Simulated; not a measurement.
Reaction: CaF2 (SMILES [F][Ca][F]) → CaF2+ (parent SMILES [F][Ca][F], doublet) + e-
Each species at its own B3LYP-D3(BJ)/def2-TZVP minimum. In the cation the two fluorines have drawn together into an F2- unit bound to Ca2+, unlike in the neutral molecule.

Wanted: adiabatic ionisation energy (electronic), in eV. Open shells are spin-unrestricted; no spin-orbit coupling. Cores are frozen in correlated methods (noble-gas shells, and filled d and f shells in the p block). No relativity. CBS(X,Y): correlation extrapolated as X^-3, Hartree-Fock from the larger set. A bracket is a step between two methods taken in the basis named. Double hybrids freeze cores in their MP2 part. The UHF reference of CaF2+ (parent SMILES [F][Ca][F], doublet) is spin-contaminated (<S^2> up to 0.05 over the pure value in the sets run). The determinant of CaF2+ (parent SMILES [F][Ca][F], doublet) is a saddle point of the SCF energy; a lower one exists, which strains HF and MP2. The spin of CaF2+ (parent SMILES [F][Ca][F], doublet) was assumed.

CCSD(T)/CBS(def2-TZVPP,def2-QZVPP) + [CCSDT(Q) - CCSD(T)]/def2-TZVPP gives 11.15 eV.

Task: How far off this value is PBE/def2-TZVPD, in which direction, and how far these levels: r2SCAN/def2-TZVPD, B3LYP/def2-TZVPD, PBE0/def2-TZVPD, wB97M-V/def2-TZVPD, B2PLYP/def2-TZVPD, CCSD(T)/CBS(def2-TZVPP,def2-QZVPP)?

Result: PBE gives 10.55 eV, 0.60 eV below it. Differences of the others: r2SCAN/def2-TZVPD -0.64; B3LYP/def2-TZVPD -0.29; PBE0/def2-TZVPD -0.41; wB97M-V/def2-TZVPD -0.25; B2PLYP/def2-TZVPD -0.20; CCSD(T)/CBS(def2-TZVPP,def2-QZVPP) 0.04 eV.
